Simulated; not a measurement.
All-electron atom: Tb II in [Xe] 4f9 6s1.

Calculated with a radial shooting solver on a logarithmic mesh with Libxc functionals: scalar-relativistic Kohn-Sham, BLYP, spin-polarised, spherical densities, finite nucleus; open shells are filled with parallel spins first (spin-orbit coupling, left out, can overturn this in heavy ions); Fermi nuclear charge, rms radius 5.06 fm.

Energy parts (hartree):
part                       energy
total                 -11708.7937
kinetic                12600.5962
electron-nucleus      -28598.1065
Hartree                 4545.4543
exchange-correlation    -256.7378

Orbitals (lengths in bohr, moments of r in powers of bohr; <r^-3> diverges for s and p1/2; r(90%) holds 90 % of the orbital's charge):
orbital  occ.  eigenvalue (hartree)  r(90%)  <r^-3>
1s up       1             -1905.954  0.0389       -
1s down     1             -1905.954  0.0389       -
2s up       1             -316.1335   0.142       -
2s down     1             -316.1318   0.142       -
2p up       3             -280.9777   0.132   12100
2p down     3             -280.9764   0.132   12100
3s up       1             -70.29898   0.351       -
3s down     1             -70.23135   0.351       -
3p up       3             -59.45516   0.356    2555
3p down     3             -59.38785   0.356    2559
3d up       5             -45.30768   0.337   343.4
3d down     5             -45.25594   0.337   344.0
4s up       1             -14.15136   0.778       -
4s down     1             -13.99476   0.778       -
4p up       3             -10.58070   0.835   571.3
4p down     3             -10.42583   0.835   570.4
4d up       5              -5.67889   0.938   64.12
4d down     5              -5.52668   0.940   63.92
4f up       7              -0.38723    1.55   8.359
4f down     2              -0.25679    1.69   7.941
5s up       1              -2.00393    1.91       -
5s down     1              -1.92487    1.93       -
5p up       3              -1.16284    2.31   73.85
5p down     3              -1.10366    2.34   70.35
5d up       0              -0.26568    4.46   2.721
5d down     0              -0.23624    4.60   2.485
6s up       1              -0.33357    5.36       -
6s down     0              -0.30717    5.48       -
6p up       0              -0.20534    6.92   6.725
6p down     0              -0.18347    7.23   6.192

The highest occupied level is 4f down at -6.988 eV. The configuration is held as typed, so some empty levels lie below it. Spin moment in Bohr magnetons: 6. Summed over all electrons, <r^2> = 54.95 bohr^2, which gives a Langevin (diamagnetic) susceptibility term of -43.5 x 10^-6 cm^3/mol. The density falls to 0.001 e/bohr^3 at r = 4.44 bohr.

The run behind this needed 0.35 s on one thread (processor not recorded).
